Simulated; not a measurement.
`CBCCO` + `O[SiH2]S` → `CB[SiH](O)S` + `CCO`  (formal exchange of groups at a B–C bond)

Program: an electronic-structure code. Geometries: PBE0-D4/def2-TZVP. ΔE: electronic, gas phase. CBS: MP2 limit from def2 TZ/QZ plus the TZ coupled-cluster correction, frozen cores. DFT in def2-TZVPP. One conformer a species, not always the lowest. Close contacts that the SMILES don't draw, and that count in the energies: S···B 2.13 Å in `CB[SiH](O)S`.

`CBCCO`:

Cartesian coordinates in Å:
```
C 0.318 -1.157 1.592
B 0.097 -1.275 0.055
C -0.182 -0.080 -0.913
C -0.143 1.326 -0.352
O -0.538 2.318 -1.279
H 0.532 -0.158 1.974
H 1.071 -1.859 1.961
H -0.624 -1.489 2.058
H 0.089 -2.376 -0.430
H 0.516 -0.176 -1.760
H -1.166 -0.266 -1.372
H -0.840 1.419 0.485
H 0.860 1.545 0.044
H 0.010 2.228 -2.063
```

`O[SiH2]S`:

Cartesian coordinates in Å:
```
O 1.327 0.703 -0.044
Si 0.206 -0.496 -0.058
S -1.802 0.219 -0.148
H 1.262 1.373 -0.727
H 0.306 -1.358 -1.263
H 0.459 -1.255 1.184
H -1.759 0.813 1.057
```

`CB[SiH](O)S`:

Cartesian coordinates in Å:
```
C 0.050 -1.627 0.533
B -0.709 -0.240 0.379
Si 0.272 1.411 0.045
O 1.894 1.556 -0.157
S -0.720 0.308 -1.684
H 0.236 -1.812 1.597
H 1.020 -1.681 0.028
H -0.553 -2.462 0.165
H -1.835 -0.113 0.771
H -0.262 2.790 -0.016
H 2.419 0.775 0.032
H -1.809 1.095 -1.693
```

`CCO`:

Cartesian coordinates in Å:
```
C 0.403 -0.210 0.792
C 0.105 0.106 -0.658
O -1.255 -0.081 -0.992
H 1.471 -0.102 1.001
H 0.104 -1.233 1.031
H -0.134 0.469 1.462
H 0.662 -0.566 -1.314
H 0.428 1.130 -0.896
H -1.784 0.488 -0.426
```

```csv
level,ΔE (kcal/mol)
r2SCAN-D4,4.7
CCSD(T)/def2-TZVPP,7.1
```

**Question.** What does CCSD(T)/CBS give? (Best estimate.)

**Answer.** Computed: +7.5 kcal/mol. The listed levels differ from it by -2.8, -0.4 kcal/mol.

Largest T1 diagnostic among the species: 0.012.

The D4 term adds −1.6 kcal/mol with B3LYP and −0.8 kcal/mol with PBE0; it sums over pairs of atoms, weighted by their polarisabilities, and B3LYP, whose exchange is more repulsive, gets the larger term. In def2-TZVPP, CCSD(T) changes the Hartree–Fock value by −13.2 kcal/mol (the triples alone add −2.3 kcal/mol) and MP2 changes it by −14.1 kcal/mol. From PBE to PBE0 (25 % exact exchange), in def2-TZVPP and without D4, ΔE moves by +2.9 kcal/mol.

B3LYP here is the variant with VWN-RPA as its local correlation; programs differ in this.

CCSD(T)/CBS has its own doubt, a few kJ/mol and more with outer-core shells, so smaller differences from it don't rank the levels.

Wall times of runs on species here (7 to 14 atoms): PBE0-D4/def2-TZVPP single point (4 runs), 2.2 to 4.7 s each; r2SCAN-D4/def2-TZVPP single point (4 runs), 3.2 to 7.5 s each; PBE0-D4/def2-TZVP relaxation (4 runs), 14 to 70 s each; CCSD(T)/def2-TZVPP single point (4 runs), 30 s to 3.4 min each; PBE0-D4/def2-TZVP vibrational analysis (3 runs), 63 s to 3.1 min each. They ran on 2 to 4 threads of various AMD EPYC and Arm Neoverse processors (where recorded). Some hosts were shared with other jobs. The program was a development build.
